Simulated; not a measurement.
Reaction (formal exchange of groups at the Si–O bond): `OC(=S)O[SiH3]` + `BCC#C` → `BC([SiH3])C#C` + `OC(O)=S`

Gas-phase electronic energies from the program, PBE0-D4/def2-TZVP geometries. CCSD(T)/CBS adds triple-zeta CCSD(T) − MP2 to the extrapolated MP2 energy (def2 sets, frozen cores). Each species was taken in one conformer, which may not be the lowest.

```tsv
species	HF/def2-QZVPP energy (Eh)
`OC(=S)O[SiH3]`	-876.56190
`BCC#C`	-141.17166
`BC([SiH3])C#C`	-431.28984
`OC(O)=S`	-586.40460
```

Question: Work out ΔE.

Answer: ΔE = (-431.28984) + (-586.40460) − (-876.56190) − (-141.17166) = 0.03912 Eh = +102.7 kJ/mol. CCSD(T)/CBS gives +79.9 kJ/mol.

Largest T1 diagnostic among the species: 0.016.

In def2-TZVPP, CCSD(T) changes the Hartree–Fock value by −23.1 kJ/mol (the triples alone add −3.4 kJ/mol) and MP2 changes it by −24.1 kJ/mol. From PBE to PBE0 (25 % exact exchange), in def2-TZVPP and without D4, ΔE moves by +5.5 kJ/mol.

Wall times of runs on species here: PBE0-D4/def2-TZVP vibrational analysis (2 runs), 34 to 53 s each. They ran on 2 threads of Intel Xeon Platinum 8581C. Shared hosts; development build.
